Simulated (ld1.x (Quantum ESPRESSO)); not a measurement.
## Building the PAW potential for Pr (BP86, scalar-relativistic).

| Property | Result |
| --- | --- |
| Element | praseodymium |
| Generator | ld1.x (Quantum ESPRESSO) 7.5 |
| Type | PAW |
| Functional | BP86 |
| Relativity | scalar-relativistic |
| Frozen core | [Kr] 4d10 4f2 |
| Valence charge | 11 |
| Reference configuration | 5s2 5p6 5d1 6s2 6p0 |
| Partial waves | 5s (bound): rcut 2.00, rcutus 2.30 bohr; 6s (bound): rcut 2.00, rcutus 2.30 bohr; 5p (bound): rcut 2.70, rcutus 2.85 bohr; 6p (bound, empty): rcut 2.70, rcutus 2.85 bohr; 5d (bound): rcut 2.70, rcutus 3.45 bohr; 5d channel at 3.75 Ry: rcut 2.70, rcutus 3.45 bohr |
| Local potential | all-electron potential smoothed inside 2.10 bohr (lloc = -1) |
| Core correction | Bessel-smoothed model core inside 2.30 bohr |
| Augmentation charge | GAUSS, radius 1.60 bohr |

Q: Is the overlap operator S = 1 + Σ q|β⟩⟨β| positive definite (Bessel basis up to 400 Ry)?

A: No: its lowest eigenvalue is -1.588, in the s channel, so the generalised eigenproblem breaks down once the basis is large enough.

Its largest configuration-test error is -16 meV (5s2 5p6 5d1 6s0 6p0). Test run stopped at test 3 of 7 (negative rho).

The ghost test of this file was not conclusive. Its overlap operator is not positive definite in a basis up to 400 Ry (lowest eigenvalue s -1.59, p -0.14), so the file is unfit for use: the generalised eigenproblem breaks down once the basis is large enough, and its test numbers describe a broken file.

Timing: the calculation behind this took 4.8 s on one thread (processor not recorded).
